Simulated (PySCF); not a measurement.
Isomers of C8H10, one GFN2-xTB conformer each. Single-point energies are computed at PBE0/pcSseg-1 (PySCF, gas phase, no added dispersion term), electronic only.

Question: Rank them by PBE0/pcSseg-1 energy, lowest first (kJ/mol).
A. `[CH:1]#[C:2][C@@H:3]1[CH2:4][CH2:5][C@@H:6]2[CH2:7][C@H:8]12` with C2–C3–C4–C5 -149°, C3–C4–C5–C6 28°, C4–C5–C6–C7 48°, C5–C6–C7–C8 -97°
B. `[CH3:1][C:2]#[C:3][C@H:4]1[CH:5]=[CH:6][CH2:7][CH2:8]1` with C3–C4–C5–C6 132°, C5–C6–C7–C8 -11°, C6–C7–C8–C4 16°, C3–C4–C8–C7 -137°

Answer: B (0.0), A (30.2).

As drawn, the lower has a C=C bond outside aromatic rings, which the higher lacks; the higher has a three-membered ring, which the lower lacks. GFN2-xTB itself gives, in the same order: 0.0, 4.6. Both levels put the same isomer lowest.

Q: Which frontier levels, dipoles and rotational constants go with these structures?

A: 
| SMILES | HOMO (eV, PBE0/pcSseg-1) | LUMO (eV) | dipole (D) | A, B, C (MHz) |
| --- | --- | --- | --- | --- |
| CC#C[C@H]1C=CCC1 | -6.95 | 0.57 | 0.24 | 5716, 1033, 951.9 |
| C#C[C@@H]1CC[C@@H]2C[C@@H]21 | -7.46 | 1.23 | 0.95 | 4108, 1713, 1413 |

Q: As an exercise, what shares would exp(−E/RT) give at 2000 K from these electronic energies alone (no entropy, no degeneracies)?

A: RT = 16.629 kJ/mol: CC#C[C@H]1C=CCC1 86.0 %, C#C[C@@H]1CC[C@@H]2C[C@@H]21 14.0 %.

Run times: of two timed runs behind this (PBE0/pcSseg-1 NMR shielding; inputs of 18 atoms), the shorter needed 21 s of wall time and the longer 28 s, on one thread (processor not recorded).
